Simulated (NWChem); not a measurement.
```csv
,SMILES,formula,geometry optimised at
A,[OH][TiH3],TiH4O,PBE0/def2-SVP
B,[F][SnH],"SnHF, singlet",PBE0/def2-SVP
C,BBr,BH2Br,PBE0/def2-SVP
D,[GaH2][Br],GaH2Br,PBE0/def2-SVP
```

Question: Rank by vertical ionisation energy (ΔSCF), lowest first, as NWChem gives it at PBE/def2-SVP; def2 core potentials past Kr.

Answer: B (9.20 eV), D (10.03 eV), A (10.26 eV), C (10.53 eV)
